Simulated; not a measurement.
`Cc1cc(C)on1` → `[CH2]` (triplet) + `Cc1ccno1` at 700 K and 1 bar (formal loss of a carbene).

Computed with an electronic-structure code on PBE0-D4/def2-TZVP structures; ΔE is electronic, products minus reactants. CBS: MP2 limit from def2 TZ/QZ plus the TZ coupled-cluster correction, frozen cores. This one scheme is used for every species. Triplets are unrestricted, without spin–orbit coupling.

| species | CCSD(T)/CBS energy (Eh) | H − E (kJ/mol) | S (J/(mol·K)) |
| --- | --- | --- | --- |
| `Cc1cc(C)on1` | -324.30337 | 385.2 | 474.1 |
| `[CH2]` (triplet) | -39.09499 | 70.4 | 226.8 |
| `Cc1ccno1` | -285.03494 | 294.1 | 410.9 |

H − E and S are ideal-gas, rigid-rotor, harmonic terms from PBE0-D4/def2-TZVP, with the whole ground term of open shells counted as degenerate. 1 Eh = 2625.50 kJ/mol, R = 8.31446 J/(mol·K).

Q: By hand: ΔE, ΔH, ΔS and ΔG.

A: ΔE = (-39.09499) + (-285.03494) − (-324.30337) = 0.17344 Eh = 455.4 kJ/mol. Δ(H − E) = 70.4 + 294.1 − 385.2 = -20.7, so ΔH = 434.7 kJ/mol. ΔS = 226.8 + 410.9 − 474.1 = 163.6 J/(mol·K). ΔG = 434.7 − 700 × (163.6)/1000 = 320.2 kJ/mol.

Q: By hand: the equilibrium constant, and the temperature at which ΔG would vanish if ΔH and ΔS stayed fixed.

A: log₁₀ K = −ΔG/(RT ln 10) = -23.9. ΔG = 0 at ΔH/ΔS = 2657 K, far beyond where these terms or the molecules hold.

The number of gas molecules changes by +1, which sets the sign of ΔS. A doubt of 5 kJ/mol in ΔE shifts log₁₀ K by 0.4 here. A triplet takes part, so the spin changes. These are equilibria of isolated gas molecules and say nothing of rates. Largest T1 diagnostic: 0.015 (customary marks: 0.02 for closed shells, 0.045 for open ones).

Wall-clock times of runs on species here (3 to 14 atoms): PBE0-D4/def2-TZVP relaxation (3 runs), 2.4 to 32 s each on 2 to 4 threads, plus one NVIDIA H100 GPU for one of the runs; PBE0-D4/def2-TZVP vibrational analysis (3 runs), 1.9 s to 2.6 min each on 2 to 4 threads, plus one NVIDIA H100 GPU for one of the runs. They ran on AMD EPYC 7R13 or Intel Xeon Platinum 8488C. The hosts and some GPUs were shared, so the times are rough. The program was a development build.
